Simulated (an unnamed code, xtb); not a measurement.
One start, two levels: C2H7Si (intended: SMILES [CH2][SiH2]C), torsions set: C1-Si2-C3-H8 = 120 deg, H4-C1-Si2-C3 = -60 deg.

```xyz
10

C     -0.9288     1.4065     0.2996
Si     0.1124    -0.0523     0.7371
C      0.5765    -0.9831    -0.8565
H     -0.5820     2.1931    -0.3442
H     -1.9311     1.5390     0.6641
H      1.3569     0.3708     1.4045
H     -0.6213    -0.9364     1.6544
H      1.6549    -1.0217    -0.9904
H      0.1486    -0.5067    -1.7355
H      0.2138    -2.0091    -0.8331
```
Charge 0, spin multiplicity 2.

With GFN2-xTB as run in xtb the first stationary point (minimum) lies 1.11 kcal/mol below the start; the intended bonds are there; point group C1.

Task: What does PBE0/def2-TZVP, unrestricted (unnamed code) give from the same start?

Result: The same connectivity: the first stationary point (minimum) lies 2.16 kcal/mol below the start; the intended bonds are there; point group C1.
Distances (Å): C1–Si2 1.843, C1–H4 1.086, C1–H5 1.086, Si2–C3 1.870, Si2–H6 1.494, Si2–H7 1.492, C3–H8 1.092, C3–H9 1.093, C3–H10 1.092; angles (°): Si2–C1–H4 122.9, Si2–C1–H5 122.6, H4–C1–H5 114.5, C1–Si2–C3 111.4, C1–Si2–H6 109.7, C1–Si2–H7 109.3, C3–Si2–H6 109.6, C3–Si2–H7 110.3, H6–Si2–H7 106.4, Si2–C3–H8 110.8, Si2–C3–H9 110.8, Si2–C3–H10 111.0, H8–C3–H9 107.9, H8–C3–H10 108.1 (the first ones only). GFN2-xTB: This xTB method has no spin polarisation; the multiplicity only sets the occupations.
PBE0: <S²> = 0.75. Bonds are judged by distance (1.2 times the sum of covalent radii, 1.32 for bridging hydrogen, 1.5 where pieces are held stiffly; atoms across a flat four-ring of two O, N, S or halogen bridges, and doubly bridged s-block atoms, are not joined).
